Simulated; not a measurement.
One geometry of [Ni(dmso-O)(H2O)5]2+ (C2H16NiO6S²⁺), several levels of theory.

```yaml
crystal:
  periodic: [false, false, false]
  atoms:
    - {symbol: Ni, position_ang: [-0.274051, 0.098040, -1.207390]}
    - {symbol: O, position_ang: [-0.396734, 0.230836, 0.793068]}
    - {symbol: S, position_ang: [0.476770, -0.697992, 1.744358]}
    - {symbol: C, position_ang: [-0.553323, -0.865748, 3.220899]}
    - {symbol: C, position_ang: [1.789573, 0.381938, 2.368229]}
    - {symbol: H, position_ang: [0.035164, -1.405824, 3.989865]}
    - {symbol: H, position_ang: [-0.850814, 0.140018, 3.575899]}
    - {symbol: H, position_ang: [-1.436429, -1.468629, 2.937456]}
    - {symbol: H, position_ang: [1.342825, 1.290830, 2.816536]}
    - {symbol: H, position_ang: [2.424723, 0.624301, 1.496149]}
    - {symbol: H, position_ang: [2.381369, -0.182372, 3.117187]}
    - {symbol: O, position_ang: [-0.443017, 0.105992, -3.290571]}
    - {symbol: H, position_ang: [-0.254119, -0.744445, -3.736998]}
    - {symbol: H, position_ang: [-0.203013, 0.804711, -3.930921]}
    - {symbol: O, position_ang: [1.783602, 0.472990, -1.150015]}
    - {symbol: H, position_ang: [1.911762, 1.445456, -1.165168]}
    - {symbol: H, position_ang: [2.422271, 0.117354, -1.801557]}
    - {symbol: O, position_ang: [-2.294777, -0.378052, -1.205603]}
    - {symbol: H, position_ang: [-2.865884, -0.146423, -1.966302]}
    - {symbol: H, position_ang: [-2.811736, -0.181539, -0.398230]}
    - {symbol: O, position_ang: [-0.382986, 2.171302, -0.966894]}
    - {symbol: H, position_ang: [-0.545330, 2.264872, -0.001735]}
    - {symbol: H, position_ang: [-0.968765, 2.817561, -1.411028]}
    - {symbol: O, position_ang: [-0.041820, -1.953981, -1.457480]}
    - {symbol: H, position_ang: [-0.889995, -2.427662, -1.328101]}
    - {symbol: H, position_ang: [0.644734, -2.513523, -1.041645]}
basis:
  gaussian: {orbitals: def2-TZVP, initial_orbitals: start.molden}
total_charge: 2
magnetization: {spin_polarized: true, initial_magnetization: 2}
hamiltonian: {xc: pbe0, dispersion: d4}
scf: {omitted_lower_state_checks: [starts]}
output: {orbitals: {seedname: orbitals}}
```

The file start.molden holds the orbitals of an earlier run on this structure, at another level or in another basis.

```sh
$ dft run in.yaml --threads 4 --pin off --events-out ev --progress --plain --max-ram 9574MiB
```

Output, abridged:

```
Functional definition: PBE0
2779 factors; their error is unknown
mean field evaluation 1: about -66455.6503 eV, gradient 1.8e2 eV
mean field evaluation 2: about -66464.6899 eV, gradient 9.4e0 eV
mean field evaluation 4: about -66465.1944 eV, gradient 2.0e-2 eV
mean field evaluation 8: about -66465.3239 eV, gradient 2.3e-5 eV
mean field -66465.32387893 eV, -2442.5556007362 hartree, gradient 2.3e-5 eV, S^2 2.002917; 0 other end points of the search recorded, 0 dependent functions left out
reference -66465.32392121 eV, -2442.5556022898 hartree; 60, 58 occupied and 366, 368 virtual orbitals, 2779 factors
Total energy: -66465.84805894 eV, -2442.5748639961 hartree
Checks for a lower state left out: starts
```

Run time 89 s (4 threads of Arm Neoverse V1 on a shared host), peak host memory 3 GiB.

As the first input, with `hamiltonian: {xc: {name: BLYP}, dispersion: d4}`, `output: {forces: true, orbitals: {seedname: orbitals}}` (abridged; 24 s):

```
Functional definition: BLYP
mean field -66489.72502264 eV, -2443.4523262279 hartree, gradient 2.3e-5 eV, S^2 2.002058
Total energy: -66491.00182240 eV, -2443.4992477536 hartree
Atom 0 force     0.017957     0.022508    -0.022769 eV/Å
Atom 1 force     0.209416    -0.279951     0.470317 eV/Å
Atom 2 force    -0.181003     0.150516    -0.223171 eV/Å
Atom 3 force    -0.261706    -0.027900     0.319919 eV/Å
Atom 4 force     0.273778     0.240390     0.108428 eV/Å
Atom 5 force    -0.182620     0.183354    -0.255890 eV/Å
Atom 6 force     0.092466    -0.357261    -0.098756 eV/Å
Atom 7 force     0.289282     0.202333     0.113363 eV/Å
Atom 8 force     0.177476    -0.307112    -0.149381 eV/Å
Atom 9 force    -0.174941    -0.055936     0.349584 eV/Å
Atom 10 force    -0.206285     0.181425    -0.245867 eV/Å
Atom 11 force     0.049583    -0.030756    -0.442511 eV/Å
Atom 12 force    -0.025875     0.038945     0.051275 eV/Å
Atom 13 force    -0.031200     0.016229     0.086160 eV/Å
Atom 14 force     0.339740     0.143716    -0.117295 eV/Å
Atom 15 force    -0.005002    -0.076124     0.022947 eV/Å
Atom 16 force    -0.070093    -0.047815     0.043549 eV/Å
Atom 17 force    -0.433479     0.029803     0.022473 eV/Å
Atom 18 force     0.068564    -0.025849     0.011010 eV/Å
Atom 19 force     0.074801    -0.029511    -0.024834 eV/Å
Atom 20 force    -0.156066     0.349393     0.133961 eV/Å
Atom 21 force     0.025606     0.022163    -0.087532 eV/Å
Atom 22 force     0.058702    -0.054914    -0.046169 eV/Å
Atom 23 force    -0.007788    -0.414926     0.074817 eV/Å
Atom 24 force     0.051990     0.042586    -0.042923 eV/Å
Atom 25 force     0.006695     0.084694    -0.050706 eV/Å
Dipole moment:    -0.066701     0.095380    -0.461468 e Å
Checks for a lower state left out: starts
```

The first input with `gaussian: {orbitals: def2-SVP, initial_orbitals: start.molden}`, `hamiltonian: {xc: pbe}`, `correlation: {method: rpa}` and without the key `output` (abridged; 25 s):

```
Functional definition: PBE
mean field -66436.35153474 eV, -2441.4908867252 hartree, gradient 2.3e-6 eV, S^2 2.001326
18 core orbitals not correlated: weight in the atoms' cores, before any rotation towards them, 1.000 or more for the frozen orbitals, at most 0.000 for the correlated occupied ones
Total energy: -66405.98879279 eV, -2440.3750765393 hartree
Checks for a lower state left out: starts
```

First input, but with `gaussian: {orbitals: def2-SVP, initial_orbitals: start.molden}`, `correlation: {method: mp2}` and without the key `hamiltonian` (abridged; 28 s):

```
Functional definition: HF
mean field -66327.82207795 eV, -2437.5025027520 hartree, gradient 3.1e-6 eV, S^2 2.003880
18 core orbitals not correlated: weight in the atoms' cores, before any rotation towards them, 1.000 or more for the frozen orbitals, at most 0.000 for the correlated occupied ones
second order -52.88905395 eV of doubles, -0.00000000 eV of singles
Total energy: -66380.71113190 eV, -2439.4461396351 hartree
Checks for a lower state left out: starts
```

First input, but with `hamiltonian: {xc: pbe, dispersion: d4}` (abridged; 18 s):

```
Functional definition: PBE
mean field -66463.76743353 eV, -2442.4984024224 hartree, gradient 1.8e-5 eV, S^2 2.002096
Total energy: -66464.37273157 eV, -2442.5206467151 hartree
Checks for a lower state left out: starts
```

Geometry: PBE-D4/def2-SVP.

Correlated methods freeze 18 core orbitals; core or outer-core shells of Ni are correlated, in sets that lack core-valence functions.
